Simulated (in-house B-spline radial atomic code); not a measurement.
Lr³⁺. Computed with a B-spline radial atomic code. Model: all-electron spherical atom, spin shells full or empty, radial basis limit, no spin-orbit coupling, Breit or QED, empty-state partial waves extrapolated as (l+1/2)^-4, RPA, G0W0 and static COHSEX of the highest shell as one setting changes (uncorrelated shells keep exact exchange).

Empty levels are discrete states of a finite basis, so the steps are uneven.

Without the two-electron picture change, core correlation of heavy ions comes too large.

Given: element Lr; charge 3; filled core Rn; hamiltonian one-electron scalar X2C; mean-field start r2SCAN; highest l of empty states 9; nuclear rms radius 5.9465 fm; lowest nl shells left uncorrelated 12; highest mean-field shell 5f; box radius 14.14 bohr.

Shell: 5f 7 7 (electrons up and down).

```tsv
highest empty level kept (hartree)	RPA correlation energy (hartree)	G0W0 level (eV)	G0W0 minus most complete (meV)	COHSEX level (eV)	linearised minus solved G0W0 (meV)
5.33	-1.2747	-43.709	1770.7	-45.202	-37.1
10.67	?	?	?	?	?
18.67	-2.0173	-44.616	863.6	-47.826	-48.7
32	-2.2925	-45.025	455.1	-49.117	-55
53.33	-2.4381	-45.24	240.1	-49.861	-58.5
96	-2.5416	-45.397	82.7	-50.438	-61.2
160	?	?	?	?	?
320	-2.593	-45.473	6.4	-50.736	-62.5
640	-2.5958	-45.477	2.2	-50.76	-62.6
1333.3	-2.5971	-45.479	0.4	-50.769	-62.6
3200	-2.5973	-45.48	0	-50.771	-62.7
10667	-2.5974	-45.48	0	-50.771	-62.7
```

(1) What follows for highest empty level kept = 160?

(2) What follows for highest empty level kept = 10.67?

## Answers

(1) RPA correlation energy -2.578 hartree; G0W0 level -45.453 eV; G0W0 minus most complete 26.4 meV; COHSEX level -50.663 eV; linearised minus solved G0W0 -62.2 meV.

(2) RPA correlation energy -1.7187 hartree; G0W0 level -44.198 eV; G0W0 minus most complete 1281.6 meV; COHSEX level -46.587 eV; linearised minus solved G0W0 -42.9 meV.

Cost: 12 timed runs behind this took 1.2 to 1.8 s of wall time each (median 1.5 s), on one thread of Arm Neoverse V1. The hosts were shared with other jobs, which can slow a run.
